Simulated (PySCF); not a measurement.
HKO (SMILES [OH][K]), singlet, geometry from GFN2-xTB (such geometries of metal compounds can be far from the true shape).

The PySCF input:
```python
from pyscf import gto, scf, dft

mol = gto.M(
    atom='''
K    -0.515992   -0.253325   -0.435053
O     1.047786    0.444316    0.880931
H     1.421565    1.258641    1.218564
''',
    basis='def2-sv(p)',
    charge=0,
    spin=0,
    verbose=4,
)

mf = dft.RKS(mol)
mf.xc = 'pbe0'
mf.kernel()
```

### Question
What does this run give for the dipole moment, HOMO-LUMO gap, HOMO energy, Mulliken (on the basis functions themselves) charges in atom order?

### Answer

```
Quantity                                                                                 Value
------------------------------------------------------------------  --------------------------
dipole moment                                                                           6.49 D
HOMO-LUMO gap                                                                          3.47 eV
HOMO energy                                                                           -4.38 eV
Mulliken (on the basis functions themselves) charges in atom order  K1 0.56, O2 -0.82, H3 0.25
```
